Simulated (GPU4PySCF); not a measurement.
W(Cp)2(H)2 (C₁₀H₁₂W), SMILES [WH2+2].c1cc[cH-]c1.c1cc[cH-]c1 (of its parts, which are bonded in the computed structure), neutral, multiplicity 1.

The structure is a stationary point at B3LYP-D3(BJ)/def2-TZVP. The multiplicity is an assumed one; no other spin state was optimised. The isomer is the one that the SMILES or the coordinates give; other isomers of the formula were not compared. The def2 effective core potentials stand for the cores of W; spin–orbit coupling is left out.

All values below come from B3LYP-D3(BJ)/def2-TZVP in GPU4PySCF.

Frequencies are harmonic and unscaled.

Computed harmonic wavenumbers and intensities:
| mode | ν (cm⁻¹) | IR (km/mol) | Raman (Å⁴/amu) | depolarisation | moving atoms (share of kinetic energy) |
|---|---|---|---|---|---|
| 1 | 68 | 0.0 | 0.2 | 0.75 | C 77 %, H 23 % |
| 2 | 103 | 10.3 | 0.1 | 0.75 | C 58 %, W 28 %, H 14 % |
| 3 | 136 | 4.3 | 0.9 | 0.50 | C 63 %, W 27 %, H 10 % |
| 4 | 272 | 7.0 | 0.7 | 0.75 | C 65 %, H 33 % |
| 5 | 309 | 1.0 | 21.3 | 0.14 | C 89 %, H 11 % |
| 6 | 318 | 4.4 | 1.4 | 0.75 | C 70 %, W 21 %, H 9 % |
| 7 | 368 | 0.0 | 9.0 | 0.75 | C 85 %, H 15 % |
| 8 | 373 | 0.2 | 5.6 | 0.75 | C 70 %, W 17 %, H 13 % |
| 9 | 386 | 3.3 | 2.5 | 0.64 | C 74 %, H 13 %, W 12 % |
| 10 | 566 | 0.3 | 0.2 | 0.75 | H 69 %, C 24 % |
| 11 | 604 | 0.0 | 0.8 | 0.75 | C 83 %, H 17 % |
| 12 | 606 | 0.5 | 0.8 | 0.65 | C 87 %, H 12 % |
| 13 | 610 | 3.7 | 0.0 | – | C 87 %, H 13 % |
| 14 | 623 | 0.0 | 1.0 | 0.75 | C 79 %, H 20 % |
| 15 | 724 | 2.3 | 1.4 | 0.62 | H 85 %, C 14 % |
| 16 | 773 | 32.1 | 0.5 | 0.75 | H 90 %, C 10 % |
| 17 | 776 | 0.0 | 2.2 | 0.75 | H 83 %, C 17 % |
| 18 | 805 | 0.3 | 0.1 | 0.75 | H 83 %, C 17 % |
| 19 | 812 | 10.5 | 0.3 | 0.70 | H 90 %, C 10 % |
| 20 | 834 | 58.6 | 4.0 | 0.75 | H 65 %, C 35 % |
| 21 | 846 | 6.8 | 0.0 | – | H 74 %, C 26 % |
| 22 | 847 | 0.0 | 2.3 | 0.75 | H 79 %, C 21 % |
| 23 | 850 | 0.0 | 0.3 | 0.75 | C 72 %, H 28 % |
| 24 | 856 | 0.8 | 0.7 | 0.75 | C 86 %, H 14 % |
| 25 | 858 | 0.9 | 1.3 | 0.10 | H 82 %, C 18 % |
| 26 | 864 | 0.0 | 0.4 | 0.75 | C 52 %, H 47 % |
| 27 | 869 | 0.4 | 2.3 | 0.40 | C 70 %, H 30 % |
| 28 | 893 | 1.2 | 0.4 | 0.16 | H 83 %, C 17 % |
| 29 | 916 | 19.1 | 4.0 | 0.75 | H 91 % |
| 30 | 936 | 3.5 | 0.5 | 0.75 | H 84 %, C 16 % |
| 31 | 959 | 0.0 | 4.8 | 0.75 | H 89 %, C 11 % |
| 32 | 1006 | 9.4 | 2.9 | 0.75 | H 62 %, C 37 % |
| 33 | 1012 | 17.9 | 4.6 | 0.05 | H 63 %, C 37 % |
| 34 | 1014 | 0.0 | 4.6 | 0.75 | H 64 %, C 36 % |
| 35 | 1024 | 20.7 | 0.0 | – | H 64 %, C 36 % |
| 36 | 1067 | 0.0 | 0.0 | – | H 81 %, C 19 % |
| 37 | 1076 | 1.8 | 8.0 | 0.75 | H 82 %, C 18 % |
| 38 | 1092 | 0.1 | 0.0 | – | H 84 %, C 16 % |
| 39 | 1093 | 2.7 | 10.8 | 0.66 | H 84 %, C 16 % |
| 40 | 1123 | 21.3 | 0.4 | 0.75 | C 87 %, H 13 % |
| 41 | 1125 | 2.3 | 116.4 | 0.01 | C 87 %, H 13 % |
| 42 | 1289 | 0.0 | 0.1 | 0.75 | H 77 %, C 23 % |
| 43 | 1289 | 0.0 | 0.0 | – | H 77 %, C 23 % |
| 44 | 1363 | 0.0 | 0.4 | 0.75 | C 85 %, H 15 % |
| 45 | 1373 | 0.1 | 3.1 | 0.75 | C 86 %, H 14 % |
| 46 | 1388 | 0.3 | 0.0 | – | C 84 %, H 16 % |
| 47 | 1397 | 3.3 | 2.9 | 0.71 | C 84 %, H 16 % |
| 48 | 1455 | 2.4 | 0.3 | 0.75 | C 63 %, H 37 % |
| 49 | 1456 | 0.0 | 21.1 | 0.75 | C 63 %, H 37 % |
| 50 | 1458 | 13.5 | 15.1 | 0.75 | C 68 %, H 32 % |
| 51 | 1458 | 2.9 | 0.7 | 0.21 | C 68 %, H 32 % |
| 52 | 1946 | 53.2 | 51.1 | 0.75 | H 99 % |
| 53 | 1964 | 83.4 | 115.0 | 0.03 | H 99 % |
| 54 | 3246 | 0.0 | 1.9 | 0.75 | H 92 %, C 8 % |
| 55 | 3249 | 0.4 | 137.8 | 0.74 | H 92 %, C 8 % |
| 56 | 3252 | 0.0 | 1.4 | 0.75 | H 92 %, C 8 % |
| 57 | 3252 | 0.1 | 137.2 | 0.75 | H 92 %, C 8 % |
| 58 | 3261 | 1.8 | 40.4 | 0.75 | H 91 %, C 9 % |
| 59 | 3263 | 1.8 | 46.6 | 0.27 | H 91 %, C 9 % |
| 60 | 3263 | 0.1 | 63.6 | 0.75 | H 91 %, C 9 % |
| 61 | 3263 | 0.7 | 11.2 | 0.75 | H 91 %, C 9 % |
| 62 | 3274 | 0.4 | 28.7 | 0.75 | H 90 %, C 10 % |
| 63 | 3274 | 0.1 | 456.7 | 0.03 | H 90 %, C 10 % |
